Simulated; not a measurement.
Ideal-gas functions of CH4BrFGe, SMILES `[CH3][GeH]([F])[Br]` at 500 K and 1 bar, from a frequency run at PBE0-D4/def2-TZVP.

Molar mass 187.56 g/mol, point group C1 (symmetry number 1), electronic degeneracy 1, moments of inertia 98.076, 320.517, 376.274 u Å². Harmonic wavenumbers (cm⁻¹, unscaled): 114, 142, 177, 202, 313, 624, 659, 689, 719, 822, 852, 1267, 1444, 1447, 2180, 3069, 3165, 3173.

Use S(trans) = R[1.5 ln M + 2.5 ln T − 1.1517]; rotational temperatures θ = 24.2544 K / I; S(rot) = R[ln(√π/σ · √(T³/θAθBθC)) + 1.5]; for each mode x = 1.438777 ν̃/T, S = R[x/(eˣ − 1) − ln(1 − e⁻ˣ)] and H = RT x/(eˣ − 1); 1 cm⁻¹ = 0.0119627 kJ/mol; R = 8.31446 J/(mol·K).

Q: By hand: the entropy, in J/(mol·K).

A: Translation 184.9. Rotation: θ = 0.2473, 0.0757, 0.0645 K, giving 122.7. Vibration, mode by mode: 17.62, 15.81, 14.01, 12.94, 9.46, 4.48, 4.14, 3.86, 3.61, 2.86, 2.67, 1.03, 0.68, 0.68, 0.11, 0.01, 0.01, 0.01, in all 94.0. Electronic 0.0. Sum 401.6 J/(mol·K).

Q: By hand: H − E and G − E in kJ/mol, counted from the electronic energy.

A: Zero-point energy ½ × 21058 × 0.0119627 = 126.0; thermal vibration 24.1; translation, rotation and pV give 4 RT = 16.6. H − E = 166.7 kJ/mol, and G − E = 166.7 − 500 × 401.6/1000 = -34.1 kJ/mol.

Vibration gives 23 % of the entropy, 33.4 J/(mol·K) of it from the modes under 150 cm⁻¹: soft modes count most, and the harmonic formula is weakest for them. The sum counts one conformer and one mirror image; others add a mixing term.

Wall-clock times of runs on this molecule (8 atoms): PBE0-D4/def2-TZVP relaxation, 22 s; PBE0-D4/def2-TZVP vibrational analysis, 1.7 min. They ran on 4 threads of Arm Neoverse V2. The hosts were shared, so the times are rough. The program was a development build.
